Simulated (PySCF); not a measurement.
Someone meant to run HF/6-31G, IEF-PCM(water) (PySCF) on GeSe (SMILES [Ge]=[Se]), singlet, at a GFN2-xTB geometry.

PySCF was given this input:
```python
from pyscf import gto, scf, solvent

mol = gto.Mole()
mol.atom = '''
    Ge   -0.00000000   -0.00000000   -1.10899717
    Se    0.00000000    0.00000000    1.04376205
'''
mol.basis = '6-31g'
mol.verbose = 4
mol.build()

mf = scf.RHF(mol)
mf = mf.PCM()
mf.with_solvent.method = 'IEF-PCM'
mf.with_solvent.eps = 1.78
mf.kernel()
```

The log (banner, timings and long lists left out):

```
PySCF version 2.14.0

[INPUT] verbose = 4
[INPUT] num. atoms = 2
[INPUT] num. electrons = 66
[INPUT] charge = 0
[INPUT] spin (= nelec alpha-beta = 2S) = 0
[INPUT] symmetry False subgroup None
[INPUT] Mole.unit = angstrom
[INPUT] Symbol           X                Y                Z      unit          X                Y                Z       unit  Magmom
[INPUT]  1 Ge     0.000000000000   0.000000000000  -1.108997170000 AA    0.000000000000   0.000000000000  -2.095700924218 Bohr   0.0
[INPUT]  2 Se     0.000000000000   0.000000000000   1.043762050000 AA    0.000000000000   0.000000000000   1.972424413715 Bohr   0.0

nuclear repulsion = 267.445053832337
number of shells = 22
number of NR pGTOs = 180
number of NR cGTOs = 54
basis = 6-31g
ecp = {}

******** <class 'pyscf.solvent._attach_solvent.PCMRHF'> ********
method = PCMRHF
initial guess = minao
damping factor = 0
level_shift factor = 0
DIIS = <class 'pyscf.scf.diis.CDIIS'>
diis_start_cycle = 1
diis_space = 8
diis_damp = 0
SCF conv_tol = 1e-09
SCF conv_tol_grad = None
SCF max_cycles = 50
direct_scf = True
direct_scf_tol = 1e-13
******** <class 'pyscf.solvent.pcm.PCM'> (In testing) ********

WARN: PCM is an experimental feature. It is still in testing.
Features and APIs may be changed in the future.

lebedev_order = 29 (302 grids per sphere)
eps = 1.78
frozen = False
Set gradient conv threshold to 3.16228e-05
Initial guess from minao.
PCM E_diel = -0.000276107104168676
Solvent Energy = -0.000276107104168676
init E= -4472.95707868106
  HOMO = -0.265935589767011  LUMO = -0.0336749232554855  gap/eV = 6.32013
PCM E_diel = -0.0141974258609301
Solvent Energy = -0.0141974258609301
cycle= 1 E= -4474.47872607613  delta_E= -1.52  |g|= 0.37  |ddm|= 1.76
  HOMO = -0.311479013078174  LUMO = -0.0172029117444833  gap/eV = 8.00766
PCM E_diel = -0.000373952542311133
Solvent Energy = -0.000373952542311133
cycle= 2 E= -4474.50544242528  delta_E= -0.0267  |g|= 0.324  |ddm|= 1.15
  HOMO = -0.354750588871297  LUMO = -0.000688594102780327  gap/eV = 9.63452
PCM E_diel = -0.00282538417207535
Solvent Energy = -0.00282538417207535
cycle= 3 E= -4474.53685573329  delta_E= -0.0314  |g|= 0.0256  |ddm|= 0.462
  HOMO = -0.357540227347226  LUMO = 0.00343501940377145  gap/eV = 9.82264
PCM E_diel = -0.00287198542609648
Solvent Energy = -0.00287198542609648
cycle= 4 E= -4474.53704519819  delta_E= -0.000189  |g|= 0.00801  |ddm|= 0.0454
  HOMO = -0.357712564800374  LUMO = 0.00491132199247991  gap/eV = 9.86750
PCM E_diel = -0.00282916501739851
Solvent Energy = -0.00282916501739851
cycle= 5 E= -4474.53709203487  delta_E= -4.68e-05  |g|= 0.00231  |ddm|= 0.0335
  HOMO = -0.35763359003799  LUMO = 0.00443705638961204  gap/eV = 9.85244
PCM E_diel = -0.00281475675634546
Solvent Energy = -0.00281475675634546
cycle= 6 E= -4474.53709551655  delta_E= -3.48e-06  |g|= 0.000755  |ddm|= 0.00745
  HOMO = -0.357715311307084  LUMO = 0.00432746104493395  gap/eV = 9.85169
PCM E_diel = -0.00282229685400494
Solvent Energy = -0.00282229685400494
cycle= 7 E= -4474.53709638525  delta_E= -8.69e-07  |g|= 0.000404  |ddm|= 0.0036
  HOMO = -0.357680249364669  LUMO = 0.00432368073502364  gap/eV = 9.85063
PCM E_diel = -0.00282213475043803
Solvent Energy = -0.00282213475043803
cycle= 8 E= -4474.53709659674  delta_E= -2.11e-07  |g|= 6.02e-05  |ddm|= 0.00244
  HOMO = -0.357682120792117  LUMO = 0.00433179942843338  gap/eV = 9.85090
PCM E_diel = -0.00282307720152921
Solvent Energy = -0.00282307720152921
cycle= 9 E= -4474.53709660301  delta_E= -6.26e-09  |g|= 1.06e-05  |ddm|= 0.000469
  HOMO = -0.357680869237921  LUMO = 0.0043302279823889  gap/eV = 9.85082
PCM E_diel = -0.00282316226406118
Solvent Energy = -0.00282316226406118
cycle= 10 E= -4474.53709660312  delta_E= -1.12e-10  |g|= 9.28e-07  |ddm|= 7.72e-05
  HOMO = -0.357680919909798  LUMO = 0.00433013450012282  gap/eV = 9.85082
PCM E_diel = -0.00282315988176508
Solvent Energy = -0.00282315988176508
Extra cycle  E= -4474.53709660313  delta_E= -8.19e-12  |g|= 3.4e-07  |ddm|= 4.19e-06
converged SCF energy = -4474.53709660313
```

**Question.** Diagnose this run.

**Answer.** The optical dielectric constant of water was typed for the static one. The run ends without an error, but with the wrong result: -4474.53710 Eh against -4474.54308 Eh for the correct input (3.76 kcal/mol). Mend: 78.3553.
```diff
 mf.with_solvent.method = 'IEF-PCM'
-mf.with_solvent.eps = 1.78
+mf.with_solvent.eps = 78.3553
 mf.kernel()
```
